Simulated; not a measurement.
The einsteinium ion Es4+, configuration [Rn] 5f9. Calculated with a radial shooting solver on a logarithmic mesh with Libxc functionals: Dirac Kohn-Sham, RPBE, spin-unpolarised, spherical densities, point nucleus; open shells fill j = l - 1/2 first.

Normalised radial functions P(r) = r R(r) (large component), r in bohr:

```
   r/bohr * 6s1/2, o 6p3/2 (the largest magnitude, 0.981, reaches the edge; | marks zero, & curves that meet)
 0.002684                             o   *
 0.004235                             |o  *
 0.006682                             |o  *
  0.01046                             | &
   0.0165                           * |   o
  0.02603                       *     |    o
  0.04108                        *    |   o
  0.06429                           o |  *
   0.1014                      o      |       *
     0.16                         *   o
   0.2525                   *         |        o
   0.3984                        o    |            *
   0.6236                 o           |     *
   0.9838  *                          |             o
    1.552       *                     |                         o
    2.449                        *    |          o
    3.833                             * o
    6.048                             &
```

6s1/2: eigenvalue -102.00 eV, 5 radial nodes at r = 0.0134, 0.0561, 0.145, 0.316, 0.675 bohr, <r> = 1.25 bohr, 90 % of the charge inside 1.77 bohr. 6p3/2: eigenvalue -62.548 eV, 4 radial nodes at r = 0.0568, 0.159, 0.360, 0.798 bohr, <r> = 1.59 bohr, 90 % of the charge inside 2.27 bohr.

Run time: the calculation behind this took 0.32 s of wall time on one thread (processor not recorded).
